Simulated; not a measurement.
Kinetic energies: the exact non-interacting value of the Kohn-Sham orbitals and orbital-free approximations, in hartree. Species: Re [Xe] 4f14 5d5 6s2; Bi [Hg] 6p3; Kr26+ [Ne]; Sb4+ [Kr] 4d10 5s1. Method: non-relativistic Kohn-Sham, exchange-only LDA, spin-polarised, spherical densities, point nucleus; computed with a radial shooting solver on a logarithmic mesh with Libxc functionals. Every spin shell is full or empty, so the densities are truly spherical. Functionals are evaluated on that one density, not self-consistently.

| functional | Re | Bi | Kr26+ | Sb4+ |
|---|---|---|---|---|
| exact | 15772.7 | 20081.8 | 2287.16 | 6302.29 |
| Thomas-Fermi | 15023 | 19167 | 2144.9 | 5970.5 |
| von Weizsacker | 5707.2 | 7017.0 | 1301.6 | 2602.0 |
| TF + vW | 20731 | 26184 | 3446.5 | 8572.4 |
| TF + vW/5 | 16165 | 20570 | 2405.2 | 6490.9 |
| APBEK | 15774 | 20092 | 2305.8 | 6309.7 |
| revAPBEK | 15797 | 20119 | 2313.2 | 6320.8 |
| Perdew 92 | 15659 | 19948 | 2289.8 | 6260.1 |
| Thakkar | 15647 | 19924 | 2296.6 | 6265.6 |
| Pearson | 15632 | 19917 | 2267.8 | 6244.5 |
| LKT | 18338 | 23231 | 2956.4 | 7502.4 |
| PG1 | 17773 | 22536 | 2834.5 | 7244.9 |
| Ernzerhof | 15692 | 19988 | 2307.9 | 6277.0 |

Timing: 4 timed runs behind this took 0.12 to 0.44 s of wall time each, on one thread (processor not recorded).
